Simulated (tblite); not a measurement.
Start geometry of `C#C[SiH2]O[SiH2]S[SiH2]S` from a force field or distance geometry (Å):
```
atom  x, y, z in Å
C1     4.371    0.351   -0.735
C2     3.443    1.043   -0.371
Si3    2.026    2.094    0.219
O4     0.544    1.450   -0.162
Si5   -0.284    0.045    0.138
S6    -2.256    0.291   -0.643
Si7   -2.837   -1.681   -0.119
S8    -4.893   -1.890   -0.635
H9     5.181   -0.253   -1.067
H10    2.091    2.267    1.692
H11    2.105    3.442   -0.400
H12   -0.356   -0.211    1.590
H13    0.377   -1.082   -0.547
H14   -2.670   -1.912    1.337
H15   -2.049   -2.652   -0.897
H16   -4.802   -1.292   -1.820
```

**Question.** What comes out of this run: GFN2-xTB geometry optimisation, gas phase (tblite 0.8.0)?

**Answer.** 
```
atom  x, y, z in Å
C1     4.4803    0.7562   -0.8076
C2     3.4360    1.2635   -0.4943
Si3    1.8331    2.0385    0.0151
O4     0.9190    0.8376    0.6522
Si5   -0.0192   -0.4558    0.6257
S6    -1.8088    0.0945   -0.4167
Si7   -2.9161   -1.7284   -0.2550
S8    -4.8000   -1.3805   -1.1958
H9     5.3937    0.3135   -1.0863
H10    2.0171    2.9455    1.1445
H11    1.1389    2.5867   -1.1468
H12   -0.3495   -0.7478    2.0089
H13    0.6081   -1.5395   -0.1130
H14   -3.1370   -2.0552    1.1442
H15   -2.2298   -2.7979   -0.9607
H16   -4.5734   -0.1220   -1.5355
```

The energy falls by 0.254 eV over 155 L-BFGS steps, the largest force on an atom goes from 1.34 to 0.009 eV/Å, and the atoms move by 0.753 Å rms after alignment. The bond that changes most is O4–Si5 (siloxane oxygen to oxygen-bound silicon), which shortens by 0.061 Å. Bonds longer at the end by more than 0.005 Å: 2 of 15; shorter: 12. Among the angles that change most is Si3–O4–Si5, from 137.1° to 156.1°. Among the dihedrals that turn most is H11–Si3–O4–Si5, from 180° to 43°. Rotational constants go from 3129, 266.4, 253.3 to 2877, 271.8, 266.1 MHz. The orientation of the end geometry is arbitrary; only internal coordinates are fixed.

Time: 1.9 s wall. Hardware: one thread, Arm Neoverse V1 (aarch64), shared host with 32 logical CPUs at a one-minute load of 25.

Its lowest GFN2-xTB frequency is 1i cm⁻¹, too small to tell a flat minimum from a shallow saddle. One conformer, not necessarily the lowest. 3 starts were optimised and ended at 0.00, 0.02 and 1.66 kcal/mol (GFN2-xTB); the lowest of these is shown.

The numbers are calculated, not measured.
